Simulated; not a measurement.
This geometry of CH$_{4}$AlBrCl$_{2}$ (9 atoms, charge 0, multiplicity 1) is a first-order saddle point.

The calculation used RKS PBE-D4/def2-SVP.

```xyz
9
Properties=species:S:1:pos:R:3
Al 0.066 -0.236 -0.001
Cl -0.027 0.062 2.281
Cl 1.863 0.599 -0.754
C -1.657 -0.081 -0.881
H -2.445 -0.642 -0.338
H -1.969 0.982 -0.941
H -1.602 -0.475 -1.917
Br 0.519 -2.633 0.652
H 0.291 -1.507 1.863
```

(1) Which two structures does it join? (They come from a converged band through this point; their orientation in space is the band's.)

(2) How far does it lie above each of them?

Answers

(1) Bonds broken: Br8–H9. Bonds formed: Cl2–H9.

Initial state:

```xyz
9
Properties=species:S:1:pos:R:3
Al 0.027 -0.028 0.092
Cl -0.015 0.273 2.260
Cl 1.853 0.582 -0.799
C -1.657 -0.071 -0.874
H -2.433 -0.637 -0.319
H -2.034 0.963 -1.025
H -1.533 -0.532 -1.875
Br 0.477 -2.671 0.652
H 0.353 -1.810 1.854
```

Final state:

```xyz
9
Properties=species:S:1:pos:R:3
Al 0.116 -0.463 -0.176
Cl -0.073 0.042 2.308
Cl 1.846 0.614 -0.767
C -1.654 -0.100 -0.891
H -2.440 -0.660 -0.347
H -1.891 0.981 -0.837
H -1.700 -0.400 -1.958
Br 0.589 -2.674 0.507
H 0.244 -1.272 2.128
```

(2) 0.029 eV above the first and 0.048 eV above the second. This is the barrier of this one path; another mechanism may lie lower. The orbitals stay closed-shell, which can raise the energy where a bond breaks towards radicals; this wasn't checked here.

The run took 2.2 min on 4 threads of Arm Neoverse V1, with other jobs on the host, peak memory 0.19 GiB.
